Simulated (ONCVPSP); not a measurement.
## Re ONCV: all-electron and pseudo phase curves

| Property | Result |
| --- | --- |
| Element | Re (Z = 75) |
| Generator | ONCVPSP 4.0.1 |
| Type | optimised norm-conserving Vanderbilt (ONCV) |
| Functional | LDA (Perdew-Zunger) |
| Relativity | scalar-relativistic |
| Frozen core | [Kr] 4d10 4f14 5s2 |
| Valence charge | 13 |
| Reference configuration | 5p6 5d5 (charge +2) |
| Partial waves | s scattering state at 0.04 Ha: rc 2.55 bohr, ncon 3, nbas 6, qcut 2.8 1/bohr, 3 projectors, debl 2.7 Ha; 5p: rc 1.45 bohr, ncon 4, nbas 8, qcut 11.2 1/bohr, 2 projectors, debl 0.6 Ha; 5d: rc 2.75 bohr, ncon 3, nbas 7, qcut 4.7 1/bohr, 2 projectors, debl 2.8 Ha |
| Local potential | polynomial inside 1.15 bohr (lpopt 5, dvloc0 4 Ha) |
| Core correction | Teter function fitted to the true core (icmod 2), fcfact 0.6 |

In the s channel the program set the typed energies aside and used 0.050, 2.750, 5.450 Ha. In the p channel the program set the typed energies aside and used -2.350, 0.250 Ha.

The phase is arctan(r·R′/R) of the radial function R(r), unwrapped; energies in Ha, scanned from -4 to 5 Ha. A pole is an energy at which the radial function vanishes at the test radius. The pseudo phase is shifted by a multiple of π to meet the all-electron one at the reference energy, and phase errors are pseudo minus all-electron; the curves can meet again beyond the range given. Levels narrower than the energy grid can be missing from the lists of poles.

```tsv
channel	radius (bohr)	reference energy (Ha)	poles, all-electron	poles, pseudo	unbroken range about the reference energy with phases within 0.05 rad	phase error 1 Ha above the reference energy (rad)
s	2.58	0.05	-3.74, 0.44	0.44	above -3.7	+0.000
p	1.47	-2.35	-0.60	-0.60	the whole range	-0.000
d	2.79	-0.80	-0.62, 2.13	-0.62, 2.13	below 0.1	+0.085
```

Phases in the p channel:

```json
{"E (Ha)": "-3.98", "all-electron": "0.559", "pseudo": "0.559"}
{"E (Ha)": "-3.50", "all-electron": "-0.029", "pseudo": "-0.029"}
{"E (Ha)": "-3.02", "all-electron": "-0.716", "pseudo": "-0.716"}
{"E (Ha)": "-2.54", "all-electron": "-1.114", "pseudo": "-1.114"}
{"E (Ha)": "-2.06", "all-electron": "-1.315", "pseudo": "-1.315"}
{"E (Ha)": "-1.58", "all-electron": "-1.432", "pseudo": "-1.432"}
{"E (Ha)": "-1.10", "all-electron": "-1.510", "pseudo": "-1.510"}
{"E (Ha)": "-0.62", "all-electron": "-1.568", "pseudo": "-1.568"}
{"E (Ha)": "-0.14", "all-electron": "-1.616", "pseudo": "-1.616"}
{"E (Ha)": "0.34", "all-electron": "-1.659", "pseudo": "-1.659"}
{"E (Ha)": "0.82", "all-electron": "-1.701", "pseudo": "-1.701"}
{"E (Ha)": "1.30", "all-electron": "-1.746", "pseudo": "-1.746"}
{"E (Ha)": "1.78", "all-electron": "-1.796", "pseudo": "-1.796"}
{"E (Ha)": "2.26", "all-electron": "-1.858", "pseudo": "-1.859"}
{"E (Ha)": "2.74", "all-electron": "-1.942", "pseudo": "-1.943"}
{"E (Ha)": "3.22", "all-electron": "-2.066", "pseudo": "-2.069"}
{"E (Ha)": "3.70", "all-electron": "-2.271", "pseudo": "-2.278"}
{"E (Ha)": "4.18", "all-electron": "-2.641", "pseudo": "-2.659"}
{"E (Ha)": "4.66", "all-electron": "-3.229", "pseudo": "-3.260"}
```

The ONCVPSP run behind this took 3.4 s of wall time on one thread (processor not recorded).
